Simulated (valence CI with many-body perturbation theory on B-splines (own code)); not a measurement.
**Hyperfine factors and g values of Lr⁹⁶⁺**

Computed by relativistic CI+MBPT: five valence electrons over a frozen Dirac-Fock core [He], a basis of 9 s, 9 p, 8 d, 6 f, 3 g, 1 h functions for each j, with the one-electron correlation potential Σ1 (screened to all orders), the two-electron term Σ2, the three-electron term Σ3, Breit, model QED; selected single and double excitations, second order for the rest (own B-spline code, finite nucleus).

The last digits are not significant, and no measured levels were compared; by estimate large intervals hold to a few tenths of a per cent, small ones and those within an open d or f shell to about a per cent. Among the levels kept, up to 1500 cm⁻¹ of a level comes from second order outside the variational space, and about a tenth of that is noise between levels of different J, which matters for small intervals.

A/g_I is the dipole constant over the nuclear g factor μ/I (μ in nuclear magnetons, uniformly magnetised nucleus), B/Q the quadrupole constant per barn. Both hold the static response of the core; the bare values leave it out. Large factors of s and p1/2 electrons are usually good to 5 to 10 %; those of open d and f shells near neutrality can be off by tens of per cent, and small factors of p3/2, d and f electrons come from cancelling terms and can be off by a factor of two or in sign, in half-filled shells by more. B is blank for J = 1/2, where it vanishes, and for nearly pure S terms. Energies count from the lowest level.

Levels are named by their leading jj configuration (3d3/2^4 stands for four electrons in 3d with j = 3/2), which in mixed levels can hold well under half, so a name can repeat and another be missing. Letters in brackets count levels of one name in rising energy.

| Level | E (Ry) | g | A/g_I (MHz) | A/g_I bare | B/Q (MHz/b) | B/Q bare |
| --- | --- | --- | --- | --- | --- | --- |
| (2s^2 2p1/2^2 2p3/2) J=3/2 | 0.0 | 1.266 | 2490000 | 2540000 | 5280000 | 5290000 |
| (2s^2 2p1/2 2p3/2^2) J=3/2 | 516.6 | 1.403 | -7540000 | -7470000 | 126000 | 127000 |
| (2s^2 2p1/2 2p3/2^2) J=5/2 | 517.8 | 1.120 | 1.26e+07 | 1.26e+07 | -6380 | -6390 |
| (2s^2 2p1/2 2p3/2^2) J=1/2 | 525.0 | 0.553 | 5.28e+07 | 5.27e+07 |  |  |
| (2s 2p1/2^2 2p3/2^2) J=5/2 | 560.4 | 1.392 | 3.00e+07 | 2.98e+07 | 300000 | 300000 |
| (2s 2p1/2^2 2p3/2^2) J=1/2 | 573.4 | 1.906 | 1.40e+08 | 1.39e+08 |  |  |
| (2s 2p1/2^2 2p3/2^2) J=3/2 | 573.5 | 1.136 | -2.51e+07 | -2.48e+07 | -255000 | -255000 |
| (2s^2 2p3/2^3) J=3/2 | 1044.4 | 1.258 | 2530000 | 2580000 | -5430000 | -5440000 |
| (2s 2p1/2 2p3/2^3) J=3/2 [a] | 1081.6 | 1.564 | 2.96e+07 | 2.94e+07 | -4140000 | -4150000 |
| (2s 2p1/2 2p3/2^3) J=5/2 | 1084.6 | 1.243 | 4.03e+07 | 4.00e+07 | -5650000 | -5660000 |
| (2s 2p1/2 2p3/2^3) J=3/2 [b] | 1093.9 | 0.949 | 442000 | 639000 | -2030000 | -2030000 |
| (2s 2p1/2 2p3/2^3) J=1/2 | 1094.0 | 1.298 | -6.05e+07 | -5.99e+07 |  |  |
| (2p1/2^2 2p3/2^3) J=3/2 | 1142.4 | 1.262 | 2390000 | 2500000 | -5330000 | -5330000 |
| (2s^2 2p1/2^2 3s) J=1/2 | 1217.1 | 1.960 | 4.05e+07 | 4.02e+07 |  |  |
| (2s^2 2p1/2^2 3p1/2) J=1/2 | 1230.4 | 0.619 | 1.62e+07 | 1.61e+07 |  |  |
| (2s^2 2p1/2^2 3p3/2) J=3/2 | 1383.9 | 1.303 | 776000 | 796000 | 1730000 | 1730000 |
| (2s^2 2p1/2^2 3d3/2) J=3/2 | 1393.6 | 0.767 | 441000 | 441000 | 318000 | 319000 |
| (2s^2 2p1/2^2 3d5/2) J=5/2 | 1427.5 | 1.172 | 146000 | 146000 | 303000 | 305000 |
| (2s 2p3/2^4) J=1/2 | 1615.4 | 1.872 | 1.41e+08 | 1.40e+08 |  |  |
| (2p1/2 2p3/2^4) J=1/2 | 1663.9 | 0.553 | 5.31e+07 | 5.30e+07 |  |  |
| (2s^2 2p1/2 2p3/2 3s) J=3/2 [a] | 1737.0 | 1.621 | 4640000 | 4620000 | 3490000 | 3500000 |
| (2s^2 2p1/2 2p3/2 3s) J=5/2 | 1738.0 | 1.261 | 2.03e+07 | 2.02e+07 | 5270000 | 5270000 |
| (2s^2 2p1/2 2p3/2 3s) J=1/2 | 1738.1 | 1.264 | -2.70e+07 | -2.68e+07 |  |  |
| (2s^2 2p1/2 2p3/2 3s) J=3/2 [b] | 1739.0 | 0.901 | 1.22e+07 | 1.23e+07 | 2950000 | 2950000 |
| (2s^2 2p1/2 2p3/2 3p1/2) J=1/2 | 1749.8 | 1.707 | -1.89e+07 | -1.87e+07 |  |  |
| (2s^2 2p1/2 2p3/2 3p1/2) J=3/2 [a] | 1750.1 | 1.084 | 9720000 | 9730000 | 1040000 | 1040000 |
| (2s^2 2p1/2 2p3/2 3p1/2) J=5/2 | 1750.6 | 0.994 | 1.54e+07 | 1.54e+07 | 5240000 | 5250000 |
| (2s^2 2p1/2 2p3/2 3p1/2) J=3/2 [b] | 1757.4 | 1.261 | 3960000 | 4010000 | 5330000 | 5330000 |
| (2s 2p1/2^2 2p3/2 3s) J=5/2 | 1776.3 | 1.534 | 3.77e+07 | 3.75e+07 | 5320000 | 5330000 |
| (2s 2p1/2^2 2p3/2 3s) J=3/2 [a] | 1780.1 | 1.363 | 4.21e+07 | 4.18e+07 | 2740000 | 2750000 |
| (2s 2p1/2^2 2p3/2 3s) J=1/2 | 1787.9 | 0.809 | -5.62e+07 | -5.56e+07 |  |  |
| (2s 2p1/2^2 2p3/2 3s) J=3/2 [b] | 1789.4 | 1.342 | -1.38e+07 | -1.35e+07 | 3840000 | 3840000 |
| (2s 2p1/2^2 2p3/2 3p1/2) J=5/2 | 1790.5 | 1.268 | 3.28e+07 | 3.26e+07 | 5270000 | 5280000 |
| (2s 2p1/2^2 2p3/2 3p1/2) J=3/2 [a] | 1790.8 | 1.591 | 4.17e+07 | 4.14e+07 | 3660000 | 3660000 |
| (2s 2p1/2^2 2p3/2 3p1/2) J=1/2 | 1800.8 | 1.313 | -4.31e+07 | -4.26e+07 |  |  |
| (2s 2p1/2^2 2p3/2 3p1/2) J=3/2 [b] | 1801.1 | 0.936 | -1.65e+07 | -1.62e+07 | 2880000 | 2890000 |
| (2s^2 2p1/2^2 4s) J=1/2 | 1804.2 | 1.918 | 1.13e+07 | 1.12e+07 |  |  |
| (2s^2 2p1/2^2 4p1/2) J=1/2 | 1809.2 | 0.641 | 6590000 | 6570000 |  |  |
| (2s^2 2p1/2^2 4p3/2) J=3/2 | 1872.6 | 1.317 | 336000 | 344000 | 752000 | 753000 |
| (2s^2 2p1/2^2 4d3/2) J=3/2 | 1876.3 | 0.781 | 191000 | 191000 | 149000 | 149000 |

The run behind this took 3.7 min (wall time) on one thread of Intel Xeon Platinum 8259CL (Skylake/Cascade Lake). The host was shared, so the time is rough.
